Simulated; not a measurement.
Results of a calculation; reference values are marked as such.
Problem. All-electron atom: Cm+ in [Rn] 5f7 6d1 7s1 (not the ground configuration). Level of theory: scalar-relativistic Kohn-Sham, PBE, spin-polarised, spherical densities, finite nucleus; open shells are filled with parallel spins first (spin-orbit coupling, left out, can overturn this in heavy ions); Fermi nuclear charge, rms radius 5.8153 fm (a radial shooting solver on a logarithmic mesh with Libxc functionals). Some entries of the table are withheld. Estimate them.

orbital,occ.,eigenvalue (hartree),<1/r> (bohr^-1)
1s up,1,-4729.937,132.6
1s down,1,-4729.936,132.6
2s up,1,-899.4561,31.29
2s down,1,-899.4546,31.29
2p up,3,-736.1497,25.51
2p down,3,-736.1483,25.51
3s up,1,-230.4997,11.49
3s down,1,-230.4691,11.49
3p up,3,-185.6062,9.879
3p down,3,-185.5740,9.880
3d up,5,-149.0654,9.118
3d down,5,-149.0399,9.118
4s up,1,-60.45065,5.030
4s down,1,-60.43073,5.028
4p up,3,-45.80230,4.376
4p down,3,-45.78578,4.376
4d up,5,-31.90681,3.952
4d down,5,-31.88837,3.952
4f up,7,-17.50833,3.613
4f down,7,-17.47885,3.613
5s up,1,-13.97924,2.298
5s down,1,-13.88193,2.306
5p up,3,-9.36587,1.969
5p down,3,-9.23925,1.978
5d up,5,-4.73100,1.647
5d down,5,-4.57817,1.656
6s up,1,-2.33908,0.9875
6s down,1,-2.18734,0.9770
6p up,3,-1.22920,0.7746
6p down,3,-1.10726,0.7605
5f up,7,(1),1.097
7s up,1,(2),(3)
5f down,0,(4),1.079
6d up,1,-0.31319,0.4622
6d down,0,-0.23273,0.4426

Solution. 
(1) 5f up eigenvalue (hartree): -0.53719
(2) 7s up eigenvalue (hartree): -0.38334
(3) 7s up <1/r> (bohr^-1): 0.3593
(4) 5f down eigenvalue (hartree): -0.37999

Cost: the calculation behind this needed 0.39 s (wall time) on one thread (processor not recorded).
